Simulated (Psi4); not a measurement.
CH7Si2, charge +1, singlet, at a GFN2-xTB geometry (a state made from the parent by changing its charge). Base run: Psi4 with CCSD(T)/3-21G.

The Psi4 input:
```
memory 2 GB

molecule {
1 1
  Si    1.62280007    0.32618067   -0.17623239
  C     0.09040904   -0.65242915   -0.48398926
  Si   -1.58603778   -0.01079741    0.38995430
  H     2.51182402    0.05970320    0.94661269
  H     2.00416292    1.46640307   -0.99879399
  H    -0.13260622   -0.69193655   -1.55384696
  H     0.22063429   -1.68534582   -0.14905943
  H    -2.60247708   -0.97497741   -0.00818832
  H    -1.78291980    1.33434507   -0.14118041
  H    -1.27574459   -0.00898211    1.81628538
}

set basis 3-21g

energy('ccsd(t)')
print_variables()
```

The base run was repeated with changes; each row names its change, and settings that it needs were set with it.

```tsv
change	ΔE vs base (kcal/mol)	MP2 correlation (Eh)	basis functions
base	0.000	-0.20660	49
method = cisd	18.89	-0.20660	49
method = qcisd(t)	-0.135	-0.20660	49
method = omp2	(withheld)	-0.20648	49
method = dlpno-mp2	30.25	-0.20642	49
method = ccsd	(withheld)	-0.20660	49
method = mp2	30.21	-0.20648	49
method = mp3	(withheld)	-0.20648	49
method = fno-ccsd(t)	0.000	-0.20660	49
freeze_core = on	8.12	-0.19319	49
```

**Question.** What belongs in the gaps?

**Answer.** 
- method = omp2, ΔE vs base (kcal/mol): 28.29
- method = ccsd, ΔE vs base (kcal/mol): 3.77
- method = mp3, ΔE vs base (kcal/mol): 12.26
